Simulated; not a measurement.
Reaction (ligand exchange at the In–C bond): `C[CH](F)[InH2]` + HCl → `[Cl][InH2]` + `CCF`

Computed with an electronic-structure code on PBE0-D4/def2-TZVP structures; ΔE is electronic, products minus reactants. CCSD(T)/CBS adds triple-zeta CCSD(T) − MP2 to the extrapolated MP2 energy (def2 sets, frozen cores). This one scheme is used for every species. DFT in def2-TZVPP. B3LYP here is the variant with VWN-RPA as its local correlation; programs differ in this. HSE06 is defined as in plane-wave codes. Elements past krypton have def2 core potentials. For In outer-core shells are correlated without core-valence functions, which leaves a few kJ/mol of doubt a bond.

`C[CH](F)[InH2]`:

```xyz
10

C    -0.704    0.168   -1.183
C     0.520    0.286   -0.317
F     0.736    1.651   -0.018
In    0.405   -0.619    1.682
H    -0.601    0.769   -2.093
H    -1.605    0.493   -0.659
H    -0.846   -0.875   -1.483
H     1.409   -0.044   -0.863
H    -1.110   -0.509    2.509
H     1.795   -1.320    2.426
```

HCl:

Cartesian coordinates in Å:
```
Cl -0.379 -0.352 -0.376
H 0.379 0.352 0.376
```

`[Cl][InH2]`:

Cartesian coordinates in Å:
```
Cl 0.133 0.880 1.884
In -0.017 -0.110 -0.235
H 1.495 -0.203 -1.019
H -1.611 -0.567 -0.630
```

`CCF`:

Cartesian coordinates in Å:
```
C -0.522 0.145 -0.547
C 0.485 -0.073 0.549
F 1.055 -1.330 0.428
H -0.969 1.137 -0.449
H -1.319 -0.599 -0.494
H -0.047 0.078 -1.528
H 0.020 -0.018 1.538
H 1.296 0.660 0.502
```

```
             level  ΔE (kcal/mol)  difference from CCSD(T)/CBS
       LDA (SPW92)          -39.8                          2.7
            PBE-D4          -40.7                          1.8
         revPBE-D4          -40.1                          2.4
           BLYP-D4          -40.9                          1.6
         r2SCAN-D4          -43.6                         -1.1
            B97M-V          -44.8                         -2.3
           PBE0-D4          -43.0                         -0.5
          B3LYP-D4          -42.9                         -0.4
        r2SCANh-D4          -44.1                         -1.6
        r2SCAN0-D4          -44.9                         -2.4
          HSE06-D4          -43.1                         -0.6
          BHLYP-D4          -45.8                         -3.3
      CAM-B3LYP-D4          -43.4                         -0.9
           ωB97X-V          -43.3                         -0.8
            B2PLYP          -43.9                         -1.4
               PBE          -41.5                          1.0
              BLYP          -42.6                         -0.1
            r2SCAN          -43.8                         -1.3
              PBE0          -43.7                         -1.2
             B3LYP          -44.2                         -1.7
           r2SCANh          -44.3                         -1.8
           r2SCAN0          -45.2                         -2.7
             HSE06          -43.7                         -1.2
             BHLYP          -46.9                         -4.4
         CAM-B3LYP          -44.2                         -1.7
           LC-ωPBE          -43.3                         -0.8
RPA@PBE/def2-TZVPP          -40.0                          2.5
       HF/def2-SVP          -51.8                         -9.3
      MP2/def2-SVP          -44.3                         -1.8
     HF/def2-TZVPP          -51.1                         -8.6
    MP2/def2-TZVPP          -42.5                          0.0
SCS-MP2/def2-TZVPP          -43.1                         -0.6
   CCSD/def2-TZVPP          -42.7                         -0.2
CCSD(T)/def2-TZVPP          -41.7                          0.8
     HF/def2-QZVPP          -51.1                         -8.6
    MP2/def2-QZVPP          -42.9                         -0.4
SCS-MP2/def2-QZVPP          -43.6                         -1.1
      HF/CBS(def2)          -51.2                         -8.7
     MP2/CBS(def2)          -43.2                         -0.7
    CCSD/CBS(def2)          -43.5                         -1.0
       CCSD(T)/CBS          -42.5                            0
```

Largest T1 diagnostic among the species: 0.014.

The D4 term adds +1.3 kcal/mol with B3LYP and +0.7 kcal/mol with PBE0; it sums over pairs of atoms, weighted by their polarisabilities, and B3LYP, whose exchange is more repulsive, gets the larger term. At CCSD(T), def2-SVP lies −0.9 kcal/mol from the extrapolated value and def2-TZVPP +0.8 kcal/mol.

CCSD(T)/CBS has its own doubt, a few kJ/mol and more with outer-core shells, so smaller differences from it don't rank the levels.

Wall-clock times of runs on species here (2 to 10 atoms): CCSD(T)/def2-SVP single point (4 runs), 0.1 to 11 s each on 2 to 4 threads; PBE0-D4/def2-TZVPP single point (4 runs), 0.2 to 4.5 s each on 2 to 4 threads; HSE06-D4/def2-TZVPP single point, 1.7 s on 2 threads; r2SCAN-D4/def2-TZVPP single point (4 runs), 0.6 to 8 s each on 2 to 4 threads; CCSD(T)/def2-QZVPP single point (2 runs), 0.95 to 9 s each on 2 to 4 threads; MP2/def2-QZVPP single point (2 runs), 10 to 31 s each on 2 threads. The processor was Arm Neoverse V1 (where recorded). Some hosts were shared with other jobs. The program was a development build.
